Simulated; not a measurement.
Consider the substitution at a C–C bond: `CCC(C)S` + `[OH][Al]1[CH2][NH]1` → `C[O][Al]1[CH2][NH]1` + `CCCS`.

Program: an electronic-structure code. Geometries: PBE0-D4/def2-TZVP. ΔE: electronic, gas phase. CCSD(T)/CBS adds triple-zeta CCSD(T) − MP2 to the extrapolated MP2 energy (def2 sets, frozen cores). Functionals use def2-TZVPP. B3LYP here is the variant with VWN-RPA as its local correlation; programs differ in this. One conformer a species, not always the lowest.

```
             level  ΔE (kcal/mol)  difference from CCSD(T)/CBS
            PBE-D4           15.0                         -1.9
         r2SCAN-D4           15.4                         -1.5
           PBE0-D4           15.3                         -1.6
          B3LYP-D4           13.7                         -3.2
           ωB97X-V           14.6                         -2.3
           ωB97M-V           15.6                         -1.3
            B2PLYP           14.3                         -2.6
               PBE           14.1                         -2.8
            r2SCAN           15.1                         -1.8
              PBE0           14.5                         -2.4
             B3LYP           12.3                         -4.6
     HF/def2-TZVPP           10.8                         -6.1
    MP2/def2-TZVPP           18.1                          1.2
SCS-MP2/def2-TZVPP           16.0                         -0.9
   CCSD/def2-TZVPP           15.5                         -1.4
CCSD(T)/def2-TZVPP           16.2                         -0.7
     HF/def2-QZVPP           10.7                         -6.2
    MP2/def2-QZVPP           18.4                          1.5
SCS-MP2/def2-QZVPP           16.4                         -0.5
      HF/CBS(def2)           10.7                         -6.2
     MP2/CBS(def2)           18.8                          1.9
    CCSD/CBS(def2)           16.2                         -0.7
       CCSD(T)/CBS           16.9                            0
```

Largest T1 diagnostic among the species: 0.013.

In def2-TZVPP, CCSD(T) changes the Hartree–Fock value by +5.4 kcal/mol (the triples alone add +0.7 kcal/mol) and MP2 changes it by +7.3 kcal/mol. The D4 term adds +1.4 kcal/mol with B3LYP and +0.8 kcal/mol with PBE0; it sums over pairs of atoms, weighted by their polarisabilities, and B3LYP, whose exchange is more repulsive, gets the larger term.

CCSD(T)/CBS has its own doubt, a few kJ/mol and more with outer-core shells, so smaller differences from it don't rank the levels.

Wall-clock times of runs on species here (8 to 15 atoms): PBE-D4/def2-TZVPP single point (4 runs), 1.8 to 3.8 s each; B3LYP-D4/def2-TZVPP single point (4 runs), 3 to 7 s each; wB97X-V/def2-TZVPP single point (4 runs), 4.6 to 9 s each; B97M-V/def2-TZVPP single point (2 runs), 8.5 to 9.5 s each; PBE0-D4/def2-TZVP relaxation (4 runs), 14 to 29 s each; PBE0-D4/def2-TZVP vibrational analysis (2 runs), 87 s to 4.3 min each. They ran on 2 to 4 threads of various Arm Neoverse and Intel Xeon processors. The hosts were shared with other jobs. The program was a development build.
